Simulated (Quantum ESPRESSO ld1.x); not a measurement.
All-electron atom: Lr+ in [Rn] 5f14 7s2. Method: Dirac Kohn-Sham, LDA (Slater exchange, Perdew-Zunger correlation), spin-unpolarised, spherical densities, point nucleus; computed with ld1.x of Quantum ESPRESSO 7.5.

Normalised radial functions P(r) = r R(r) (large component), r in bohr:

| r | 5d5/2 | 6p3/2 | 7s1/2 |
|---|---|---|---|
| 0.001252 | 0.0001 | 0.0028 | 0.0376 |
| 0.001725 | 0.0001 | 0.0049 | 0.0433 |
| 0.002356 | 0.0003 | 0.0084 | 0.0483 |
| 0.003245 | 0.0008 | 0.0146 | 0.0516 |
| 0.004433 | 0.0018 | 0.0243 | 0.0515 |
| 0.006056 | 0.0043 | 0.0397 | 0.0457 |
| 0.00834 | 0.0100 | 0.0633 | 0.0313 |
| 0.01139 | 0.0223 | 0.0951 | 0.0073 |
| 0.01569 | 0.0490 | 0.1338 | -0.0261 |
| 0.02143 | 0.1000 | 0.1672 | -0.0591 |
| 0.02952 | 0.1930 | 0.1734 | -0.0757 |
| 0.04033 | 0.3310 | 0.1202 | -0.0535 |
| 0.05509 | 0.4903 | -0.0095 | 0.0134 |
| 0.07587 | 0.5758 | -0.1760 | 0.0904 |
| 0.1037 | 0.4184 | -0.2351 | 0.0920 |
| 0.1427 | -0.0842 | -0.0532 | -0.0255 |
| 0.195 | -0.6605 | 0.2514 | -0.1405 |
| 0.2685 | -0.7264 | 0.2863 | -0.0600 |
| 0.3669 | 0.0389 | -0.1252 | 0.1539 |
| 0.5012 | 1.0481 | -0.4791 | 0.1629 |
| 0.6902 | 1.3786 | -0.1760 | -0.1314 |
| 0.943 | 0.9328 | 0.5213 | -0.3174 |
| 1.299 | 0.3638 | 0.9251 | -0.0987 |
| 1.774 | 0.0842 | 0.7920 | 0.3355 |
| 2.443 | 0.0096 | 0.4175 | 0.6320 |
| 3.338 | 0.0005 | 0.1403 | 0.5996 |
| 4.56 | 0.0000 | 0.0269 | 0.3527 |
| 6.279 | 0.0000 | 0.0023 | 0.1179 |
| 8.579 | 0.0000 | 0.0001 | 0.0208 |

5d5/2: eigenvalue -158.13 eV, 2 radial nodes at r = 0.137, 0.363 bohr, <r> = 0.715 bohr, 90 % of the charge inside 1.04 bohr. 6p3/2: eigenvalue -34.028 eV, 4 radial nodes at r = 0.0541, 0.151, 0.340, 0.750 bohr, <r> = 1.59 bohr, 90 % of the charge inside 2.31 bohr. 7s1/2: eigenvalue -11.775 eV, 6 radial nodes at r = 0.0123, 0.0523, 0.135, 0.294, 0.609, 1.40 bohr, <r> = 3.15 bohr, 90 % of the charge inside 4.56 bohr.

Run time: the run behind this needed 0.84 s (wall time) on one thread (processor not recorded).
